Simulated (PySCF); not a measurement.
**Computed structure and properties of [NoOF]−**

System: [NoOF]− (singlet); start: template (Cs). Method: PySCF 2.14.0, RKS PBE0, No Stuttgart RSC 1997 with ECP60, O def2-SVP, F def2-SVP; non-relativistic Hamiltonian with scalar-relativistic core potentials where named; density fitting; no spin-orbit coupling.

Input of the relaxation:

```python
mol = gto.M(atom='''
No     0.03501     0.00000    -0.10043
O      1.77631     0.00000     0.67887
F     -1.97299     0.00000     0.79817''',
    basis={'No': 'Stuttgart RSC 1997', 'O': 'def2-SVP', 'F': 'def2-SVP'},
    ecp={'No': 'Stuttgart RSC 1997'},
    charge=-1, spin=0)
mf = dft.RKS(mol, xc='PBE0')
mf.grids.atom_grid = (50, 194)  # f atoms: unpruned, at least (60, 302)
mf = mf.density_fit()  # fitting sets: No AutoAux, O def2-universal-JKFIT, F def2-universal-JKFIT
mf.conv_tol = 1e-08; mf.max_cycle = 55
mf.kernel(dm0)  # dm0: converged density of the start geometry
# quasi-Newton relaxation in Cartesian coordinates to a largest gradient under 0.00045 Eh/bohr, steps kept in the point group
```

Run from Python with OMP_NUM_THREADS=2; the lines above give its settings. Where DIIS fails, smearing, a level shift and second-order steps follow.
It took 37 s on 2 threads of Arm Neoverse V2, on a shared host, from the converged density of the start.

Course of the relaxation:

```csv
step,energy above end (eV),largest force component within the symmetry (eV/Å)
0,0.2253,1.791
1,0.0534,0.532
2,0.0185,0.459
3,0.0042,0.301
4,0.0006,0.142
5,0.0000,0.017
6,0.0000,0.001
```

Relaxed geometry (Cs):

```xyz
3

No   -0.0031    0.0000   -0.2942
O     1.6257    0.0000    0.7954
F    -1.7843    0.0000    0.8754
```

```csv
contact,Å
No1–O2 (O),1.960
No1–F3 (F),2.131
```

On the finer grid (75, 302):

```
HOMO                                                          : 0.20 eV
LUMO                                                          : 1.35 eV
Dipole about the centre of mass                               : 6.24 D
Set of Mulliken populations of No1 outside the core potential : s 4.56, p 12.19, d 11.13, f 13.85
D3(BJ) dispersion energy (not in the energies)                : -0.028 eV
```

```
atom  Mulliken (e)  Löwdin (e)  spin (e)
 No1          0.27       -0.02      0.00
  O2         -0.70       -0.53      0.00
  F3         -0.56       -0.44      0.00
```

The gap is small, and the closed shell wasn't tested for a lower spin-broken solution. The highest filled level lies above zero, as often for anions with such functionals and bases; it isn't the detachment energy.

On the grid (50, 194), as all that follows. Harmonic modes: a minimum; lowest 165 cm⁻¹ (negative: unstable), highest 598 cm⁻¹, zero-point energy 0.074 eV.

Rigid scan of O along the line from its metal:

(distance to O2 (Å), energy (eV)): (1.66, 1.492), (1.76, 0.553), (1.86, 0.116), (1.96, 0.000), (2.06, 0.084), (2.16, 0.289), (2.26, 0.562), (2.41, 1.031)

Taking off one F (charge -1, singlet; the rest: singlet) in vacuum, both parts rigid, costs 4.43 eV; the small basis without counterpoise inflates it.

Rigid scan of F along the line from its metal:

distance to F3 (Å), energy (eV) and a bar:
```
     1.83      0.917 ###########
     1.93      0.342 ####
     2.03      0.073 #
     2.13      0.000 
     2.23      0.052 #
     2.33      0.181 ##
     2.53      0.551 #######
     2.83      1.166 ##############
     3.23      1.886 #######################
     3.73      2.514 ##############################
```

One start shape was tried, so this needn't be the lowest isomer.

No other spin state of this charge was computed.
